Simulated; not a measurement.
Q: Db9+, 96 electrons, occupied as [Rn] 5f10. Method: Dirac Kohn-Sham, PBE, spin-unpolarised, spherical densities, finite nucleus; open shells fill j = l - 1/2 first; Fermi nuclear charge, rms radius 5.96 fm (estimated from 0.836 A^(1/3) + 0.57 fm); computed with a radial shooting solver on a logarithmic mesh with Libxc functionals.

Spin-orbit splittings of the eigenvalues, e(l+1/2) - e(l-1/2), with zeta = 2 splitting/(2l+1) and mean radii in bohr:

shell  occ.  splitting (eV)  zeta (eV)  <r> j=l-1/2  <r> j=l+1/2
2p        6            7571       5047      0.03592      0.04810
3p        6            1803       1202       0.1111       0.1328
3d       10           331.9      132.7       0.1136       0.1197
4p        6           500.5      333.6       0.2531       0.2936
4d       10           85.99      34.40       0.2860       0.2973
4f       14               ?          ?       0.2779       0.2832
5p        6           136.7      91.10       0.5266       0.6076
5d       10           20.33      8.133       0.6508       0.6760
5f       10           3.944      1.127       0.8101       0.8260
6p        6           30.17      20.11        1.120        1.293

Estimate the 4f splitting.

A: 24.58 eV (zeta = 7.023 eV).

Cost: the run behind this took 0.19 s of wall time on one thread (processor not recorded).
